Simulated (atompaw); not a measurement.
**Building the PAW (atompaw) potential for iridium (LDA (PW92), scalar-relativistic).**

Input for atompaw 4.2.0.5:

```
Ir 77
LDA-PW scalarrelativistic loggrid 2001 logderivrange -9 5 351
6 6 5 4 0 0
6 0 1.5
6 1 0.5
5 2 7
0 0 0
c
c
c
c
v
v
c
c
c
v
v
c
c
v
c
2
2.30 1.70 1.60 2.10
n
n
y
-0.05
n
bloechl besselshape
bessel
PWSCFOUT
UPFDX 0.0125d0 UPFXMIN -7.d0 UPFZMESH 77.d0
END
```

Command:

```bash
atompaw < Ir.input > Ir.log
```

The program printed (summary file):

```
Completed calculations for Ir (AE)

 Exchange-correlation type: LDA, Perdew-Wang correlation

 Radial integration grid is logarithmic
 r0 =   8.9017562E-05 h =   6.8543523E-03   n =      2001 rmax =   8.0000000E+01

 Scalar relativistic calculation

 AEatom converged in  34 iterations
   nz     =  77.00
   delta  =       5.538904632670E-15

 All Electron Orbital energies:
  n  l      occupancy      energy
  1  0      2.0000000E+00 -5.5915862E+03
  2  0      2.0000000E+00 -9.7830696E+02
  3  0      2.0000000E+00 -2.2884358E+02
  4  0      2.0000000E+00 -4.8826191E+01
  5  0      2.0000000E+00 -7.2968633E+00
  6  0      1.5000000E+00 -5.3471600E-01
  2  1      6.0000000E+00 -8.5017285E+02
  3  1      6.0000000E+00 -1.9138578E+02
  4  1      6.0000000E+00 -3.6537814E+01
  5  1      6.0000000E+00 -4.1092297E+00
  6  1      5.0000000E-01 -1.3744769E-01
  3  2      1.0000000E+01 -1.5010442E+02
  4  2      1.0000000E+01 -2.1450146E+01
  5  2      7.0000000E+00 -6.0836212E-01
  4  3      1.4000000E+01 -4.6683735E+00

 Total energy
   Total                    :   -35634.79717103879375

 ---
 Completed calculations for Ir (SC)

 Exchange-correlation type: LDA, Perdew-Wang correlation

 Radial integration grid is logarithmic
 r0 =   8.9017562E-05 h =   6.8543523E-03   n =      2001 rmax =   8.0000000E+01

 Scalar relativistic calculation

 SCatom converged in   4 iterations
   nz     =  77.00
   delta  =       6.566355275729E-16

 Valence Electron Orbital energies:
  n  l      occupancy      energy
   5  0      2.0000000E+00 -7.2968633E+00
   6  0      1.5000000E+00 -5.3471600E-01
   5  1      6.0000000E+00 -4.1092297E+00
   6  1      5.0000000E-01 -1.3744769E-01
   5  2      7.0000000E+00 -6.0836211E-01

 Total energy
   Total                    :   -35634.79717101300048
   Valence                  :     -852.80315151091099

 PAW parameters:
       lmax =            2
         rc =    2.3124073096251236
        irc =         1484
   rc_shape =    1.7103261009854669
    rc_vloc =    1.6080006452074498
    rc_core =    2.1008127586367515
   Vloc: truncated form - Vps(r)=A.sin(qr)/r for r<rc
   Projector type: Bloechl + Gram-Schmidt ortho.
   Bessel compensation charge shape zeroed at   1.7103E+00

 Number of basis functions     6
 No.   n  nodes  l      Energy         Cp coeff         Occ
  1    5    4    0   -0.7296863E+01  0.3861731E+01  0.2000000E+01
  2    6    5    0   -0.5347160E+00 -0.9552888E+00  0.1500000E+01
  3    5    3    1   -0.4109230E+01  0.5100753E+01  0.6000000E+01
  4    6    4    1   -0.1374477E+00  0.3971507E+01  0.5000000E+00
  5    5    2    2   -0.6083621E+00  0.4156601E+01  0.7000000E+01
  6  999    3    2   -0.5000000E-01  0.2988440E+02  0.0000000E+00

 Eigenvalues of overlap operator (in the basis of projectors):
    1        6.28048148E-03
    2        4.33367012E-01
    3        9.55483468E-01
    4        1.19182289E+00
    5        2.45266833E+00
    6        9.80127676E+00

 Orbital leakage outside PAW augmentation regions
   orb  is_core?  %out_of_sphere
   1 0    T           0.00
   2 0    T           0.00
   3 0    T          -0.00
   4 0    T           0.00
   5 0    F           0.13
   6 0    F          67.29
   2 1    T           0.00
   3 1    T           0.00
   4 1    T           0.00
   5 1    F           0.94
   6 1    F          91.77
   3 2    T           0.00
   4 2    T           0.00
   5 2    F          17.73
   4 3    T           0.01

 Summary of PAW energies
   Total valence energy     :   -852.80315806869794
   Smooth energy            :    129.96627865347801
   One center               :   -982.76943672217590
   Smooth kinetic           :     58.40322406614030
   Vloc energy              :     40.80872643847378
   Smooth exch-corr         :    -19.80992305363725
   One-center xc            :   -652.12075589835558
```

The run took about 6.1 s on one core of a shared server CPU.
